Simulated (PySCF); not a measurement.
ethynylcyclobutane (C₆H₈), SMILES C#CC1CCC1. Atoms are numbered in the order given.

```xyz
14

C      2.6857    -0.2221     0.0000
C      1.5239     0.1250     0.0000
C      0.1225     0.5106     0.0000
C     -0.8326    -0.0807     1.0835
C     -1.9325    -0.1903     0.0000
C     -0.8326    -0.0807    -1.0835
H      3.7155    -0.5243     0.0000
H      0.0460     1.6113     0.0000
H     -0.4795    -1.0682     1.4153
H     -1.0291     0.5431     1.9680
H     -2.5956     0.6888     0.0000
H     -2.5557    -1.0966     0.0000
H     -1.0291     0.5431    -1.9680
H     -0.4795    -1.0682    -1.4153
```

Geometry: B3LYP-D3(BJ)/def2-SVP.

Vertical ionisation energy (IE) and electron affinity (EA) in eV. Rows of orbital energies are one-electron estimates. Where ΔSCF, EOM or ADC give a negative EA the extra electron is unbound and the value depends on the basis.

| level | IE | EA |
|---|---|---|
| −ε(HOMO), −ε(LUMO), ωB97X/def2-TZVP (PySCF) | 9.89 | -2.98 |
| −ε(HOMO), −ε(LUMO), PBE/def2-TZVP (PySCF) | 6.31 | 0.10 |
